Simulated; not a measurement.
Geometry optimisation, DFT PBEsol, scalar-relativistic, plane waves, PAW.

Input:

```yaml
crystal:
  lattice:
    - [11.518769, 0.0, 0.0]
    - [3.83959, 6.650365, 0.0]
    - [0.0, 0.0, 17.868765]
  atoms:
    - { symbol: H, position: [0.1111111, 0.1666667, 0.0559636] }
    - { symbol: H, position: [0.4444444, 0.1666667, 0.0559636] }
    - { symbol: H, position: [0.7777778, 0.1666667, 0.0559636] }
    - { symbol: H, position: [0.1111111, 0.6666667, 0.0559636] }
    - { symbol: H, position: [0.4444444, 0.6666667, 0.0559636] }
    - { symbol: H, position: [0.7777778, 0.6666667, 0.0559636] }
    - { symbol: Si, position: [0.1111111, 0.1666667, 0.1399089] }
    - { symbol: Si, position: [0.4444444, 0.1666667, 0.1399089] }
    - { symbol: Si, position: [0.7777778, 0.1666667, 0.1399089] }
    - { symbol: Si, position: [0.1111111, 0.6666667, 0.1399089] }
    - { symbol: Si, position: [0.4444444, 0.6666667, 0.1399089] }
    - { symbol: Si, position: [0.7777778, 0.6666667, 0.1399089] }
    - { symbol: Si, position: [-0.1111111, 0.3333333, 0.1837706] }
    - { symbol: Si, position: [0.2222222, 0.3333333, 0.1837706] }
    - { symbol: Si, position: [0.5555556, 0.3333333, 0.1837706] }
    - { symbol: Si, position: [-0.1111111, 0.8333333, 0.1837706] }
    - { symbol: Si, position: [0.2222222, 0.8333333, 0.1837706] }
    - { symbol: Si, position: [0.5555556, 0.8333333, 0.1837706] }
    - { symbol: Si, position: [-0.1111111, 0.3333333, 0.3153554] }
    - { symbol: Si, position: [0.2222222, 0.3333333, 0.3153554] }
    - { symbol: Si, position: [0.5555556, 0.3333333, 0.3153554] }
    - { symbol: Si, position: [-0.1111111, 0.8333333, 0.3153554] }
    - { symbol: Si, position: [0.2222222, 0.8333333, 0.3153554] }
    - { symbol: Si, position: [0.5555556, 0.8333333, 0.3153554] }
    - { symbol: Si, position: [0.0, 0.0, 0.359217] }
    - { symbol: Si, position: [0.3333333, 0.0, 0.359217] }
    - { symbol: Si, position: [0.6666667, 0.0, 0.359217] }
    - { symbol: Si, position: [0.0, 0.5, 0.359217] }
    - { symbol: Si, position: [0.3333333, 0.5, 0.359217] }
    - { symbol: Si, position: [0.6666667, 0.5, 0.359217] }
    - { symbol: H, position: [0.6666667, 0.0, 0.4403642] }
    - { symbol: H, position: [0.0, 0.5, 0.4403642] }
    - { symbol: H, position: [0.3333333, 0.5, 0.4403642] }
    - { symbol: H, position: [0.6666667, 0.5, 0.4403642] }
    - { symbol: Cu, position: [0.1708836, 0.4963886, 0.449878], spin: 1.0 }
magnetization:
  spin_polarized: true
basis:
  ecutwfc: 420.0
kpoints:
  mp_grid: { grid: [2, 2, 1] }
hamiltonian:
  xc: pbesol
  pseudopotentials: { kind: paw, paw: { folder: soft_1 } }
scf:
  occupations: { method: gaussian, width: 0.05 }
  lower_state_search: "off"
relax:
  f_tol: 0.03
  max_steps: 60
  adjacent_minimum: "off"
  constraints: [{ sites: [0, 1, 2, 3, 4, 5, 6, 7, 8, 9, 10, 11] }]
output:
  write_density: true
  write_potential: true
  elf: true
  volumetric_format: npy
```

Run as:

```bash
$ dft run input.yaml --threads 4 --pin off --max-ram 10240MiB --backend cpu --events-out ev --progress --plain --runs-dir out
```

Task: Where does it end, and by what steps?

Result: The forces met the threshold. Limits of this set-up: coarse k mesh, thin slab, slab without dipole correction, PAW files made for another functional, a typed lattice constant that wasn't relaxed here. After 11 steps the energy has fallen by 1.470 eV; Cu35 moved furthest, 1.30 Å. Joined: Si25–Cu35 (3.72 → 2.30 Å).

```tsv
step	energy less start (eV)	largest force component (eV/Å)	accepted
0	0.0000	2.167	yes
1	-0.5931	0.998	yes
2	-0.9942	0.496	yes
3	-1.1437	0.238	yes
4	-1.1955	0.342	yes
5	-1.2799	0.424	yes
6	-1.3662	0.299	yes
7	-1.4255	0.235	yes
8	-1.4558	0.107	yes
9	-1.4669	0.118	yes
10	-1.4695	0.037	yes
11	-1.4705	0.024	yes
```

```xyz
35
Lattice="11.5188 0.0000 0.0000 3.8396 6.6504 0.0000 0.0000 0.0000 17.8688" Properties=species:S:1:pos:R:3
H 1.920 1.108 1.000
H 5.759 1.108 1.000
H 9.599 1.108 1.000
H 3.840 4.434 1.000
H 7.679 4.434 1.000
H 11.519 4.434 1.000
Si 1.920 1.108 2.500
Si 5.759 1.108 2.500
Si 9.599 1.108 2.500
Si 3.840 4.434 2.500
Si 7.679 4.434 2.500
Si 11.519 4.434 2.500
Si 0.005 2.209 3.339
Si 3.838 2.215 3.214
Si 7.672 2.222 3.294
Si 1.912 5.545 3.219
Si 5.765 5.545 3.217
Si 9.600 5.540 3.257
Si -0.014 2.152 5.753
Si 3.830 2.211 5.542
Si 7.671 2.217 5.671
Si 1.965 5.607 5.538
Si 5.701 5.613 5.538
Si 9.609 5.537 5.607
Si -0.002 -0.065 6.573
Si 3.823 -0.006 6.253
Si 7.697 -0.022 6.371
Si 1.943 3.383 6.294
Si 5.706 3.396 6.290
Si 9.589 3.338 6.428
H 7.722 -0.059 7.878
H 2.298 3.551 7.845
H 5.376 3.562 7.834
H 9.546 3.389 7.933
Cu 3.799 4.502 7.557
```

Whether the end is a true minimum wasn't checked by a vibrational analysis.

Run time: 6.4 min on 4 threads of Arm Neoverse V1, on a shared host, peak memory 3.3 GiB.
